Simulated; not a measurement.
Computed with an electronic-structure code on PBE0-D4/def2-TZVP structures; ΔE is electronic, products minus reactants. CCSD(T)/CBS is the MP2 limit (def2-TZVPP, def2-QZVPP) plus CCSD(T) − MP2 in def2-TZVPP, frozen cores. Functionals use def2-TZVPP. B3LYP here is the variant with VWN-RPA as its local correlation; programs differ in this. HSE06 is defined as in plane-wave codes. Elements past krypton have def2 core potentials. For Ge, Te outer-core shells are correlated without core-valence functions, which leaves a few kJ/mol of doubt a bond. Scalar relativity is left out up to krypton. One conformer a species, not always the lowest.

`C[SiH2][GeH2][F]` + `[SiH3][TeH]` → `C[SiH2][Te][SiH3]` + `[F][GeH3]`  (cleavage of the Si–Ge bond)

```json
{"level": "LDA (SPW92)", "ΔE (kcal/mol)": "-10.8", "difference from CCSD(T)/CBS": "2.7"}
{"level": "revPBE-D4", "ΔE (kcal/mol)": "-11.8", "difference from CCSD(T)/CBS": "1.7"}
{"level": "B3LYP-D4", "ΔE (kcal/mol)": "-11.9", "difference from CCSD(T)/CBS": "1.6"}
{"level": "HSE06-D4", "ΔE (kcal/mol)": "-12.5", "difference from CCSD(T)/CBS": "1.0"}
{"level": "BHLYP-D4", "ΔE (kcal/mol)": "-13.4", "difference from CCSD(T)/CBS": "0.1"}
{"level": "CAM-B3LYP-D4", "ΔE (kcal/mol)": "-11.6", "difference from CCSD(T)/CBS": "1.9"}
{"level": "PBE0", "ΔE (kcal/mol)": "-11.4", "difference from CCSD(T)/CBS": "2.1"}
{"level": "r2SCANh", "ΔE (kcal/mol)": "-12.3", "difference from CCSD(T)/CBS": "1.2"}
{"level": "r2SCAN0", "ΔE (kcal/mol)": "-12.7", "difference from CCSD(T)/CBS": "0.8"}
{"level": "BHLYP", "ΔE (kcal/mol)": "-11.4", "difference from CCSD(T)/CBS": "2.1"}
{"level": "HF/def2-SVP", "ΔE (kcal/mol)": "-13.0", "difference from CCSD(T)/CBS": "0.5"}
{"level": "CCSD/def2-SVP", "ΔE (kcal/mol)": "-12.5", "difference from CCSD(T)/CBS": "1.0"}
{"level": "CCSD(T)/def2-SVP", "ΔE (kcal/mol)": "-12.6", "difference from CCSD(T)/CBS": "0.9"}
{"level": "MP2/def2-QZVPP", "ΔE (kcal/mol)": "-16.4", "difference from CCSD(T)/CBS": "-2.9"}
{"level": "SCS-MP2/def2-QZVPP", "ΔE (kcal/mol)": "-15.2", "difference from CCSD(T)/CBS": "-1.7"}
{"level": "HF/CBS(def2)", "ΔE (kcal/mol)": "-13.0", "difference from CCSD(T)/CBS": "0.5"}
{"level": "CCSD(T)/CBS", "ΔE (kcal/mol)": "-13.5", "difference from CCSD(T)/CBS": "0"}
```

What do rigid-rotor, harmonic-oscillator terms from PBE0-D4/def2-TZVP frequencies (298.15 K, 1 bar) make of the CCSD(T)/CBS value? (Estimate.)

The calculation gave: ΔZPE = +0.9 kcal/mol, ΔH = -12.7 kcal/mol, ΔS = -8 J/(mol·K), ΔG = -12.1 kcal/mol. Modes under 50 cm⁻¹ make the entropy rough.

Largest T1 diagnostic among the species: 0.012.

Leaving LDA and LC-ωPBE aside and taking each functional with its dispersion term where it has one, the values, not all of them listed here, spread over 2.8 kcal/mol, from PBE-QIDH to BLYP-D4. From r2SCAN to r2SCAN0 (25 % exact exchange), in def2-TZVPP and without D4, ΔE moves by −0.8 kcal/mol. At CCSD(T), def2-SVP lies +0.9 kcal/mol from the extrapolated value and def2-TZVPP +1.0 kcal/mol.

CCSD(T)/CBS has its own doubt, a few kJ/mol and more with outer-core shells, so smaller differences from it don't rank the levels.

Wall times of runs on species here (5 to 12 atoms): revPBE-D4/def2-TZVPP single point (4 runs), 1.4 to 2.2 s each on 2 to 4 threads; HSE06-D4/def2-TZVPP single point (3 runs), 1.9 to 3.9 s each on 2 to 4 threads; LC-wPBE/def2-TZVPP single point, 2.8 s on 4 threads; B3LYP-D4/def2-TZVPP single point (4 runs), 2.2 to 5.5 s each on 2 to 4 threads; MP2/def2-QZVPP single point (4 runs), 8.5 to 24 s each on 2 to 4 threads; PBE0-D4/def2-TZVP vibrational analysis (4 runs), 36 s to 2.9 min each on 2 to 4 threads. The processor was Arm Neoverse V2 (where recorded). Some hosts were shared, and the program was a development build.
